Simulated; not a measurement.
All-electron atom: Sc III in [Ar] 4p1 (not the ground configuration). Calculated with a radial shooting solver on a logarithmic mesh with Libxc functionals: scalar-relativistic Kohn-Sham, LDA (Slater exchange, Perdew-Wang correlation), spin-polarised, spherical densities, finite nucleus; open shells are filled with parallel spins first; Fermi nuclear charge, rms radius 3.5459 fm.

Radial electron density D(r) = 4 pi r^2 rho(r):

```
   r/bohr * D(r) (the largest magnitude, 26.2, reaches the edge; | marks zero)
 0.002737 |*
  0.00311 |*
 0.003563 | *
 0.004083 | *
 0.004677 |  *
 0.005316 |   *
 0.006091 |    *
 0.006978 |     *
 0.007994 |       *
 0.009086 |         *
  0.01041 |           *
  0.01193 |              *
  0.01355 |                 *
  0.01553 |                    *
  0.01779 |                        *
  0.02038 |                            *
  0.02317 |                                 *
  0.02654 |                                     *
  0.03041 |                                          *
  0.03484 |                                              *
   0.0396 |                                                 *
  0.04537 |                                                   *
  0.05197 |                                                   *
  0.05955 |                                                  *
  0.06768 |                                                *
  0.07754 |                                            *
  0.08883 |                                         *
    0.101 |                                       *
   0.1157 |                                      *
   0.1325 |                                       *
   0.1518 |                                          *
   0.1726 |                                               *
   0.1977 |                                                   *
   0.2265 |                                                      *
   0.2595 |                                                      *
   0.2949 |                                                 *
   0.3379 |                                          *
   0.3871 |                                *
     0.44 |                       *
   0.5041 |                 *
   0.5775 |              *
   0.6617 |              *
    0.752 |               *
   0.8616 |                 *
   0.9871 |                 *
    1.131 |               *
    1.285 |            *
    1.473 |        *
    1.687 |    *
    1.933 |  *
    2.197 | *
    2.517 |*
    2.883 |*
    3.277 |*
    3.755 |*
    4.302 *
    4.928 *
    5.601 *
    6.417 *
    7.352 *
    8.423 *
    9.573 *
```

D(r) has 3 maxima, at r = 0.0503, 0.240, 0.919 bohr, and minima at 0.116, 0.611 bohr, inside which lie 2.15, 10.36 electrons.

The run behind this took 0.14 s of wall time on one thread (processor not recorded).
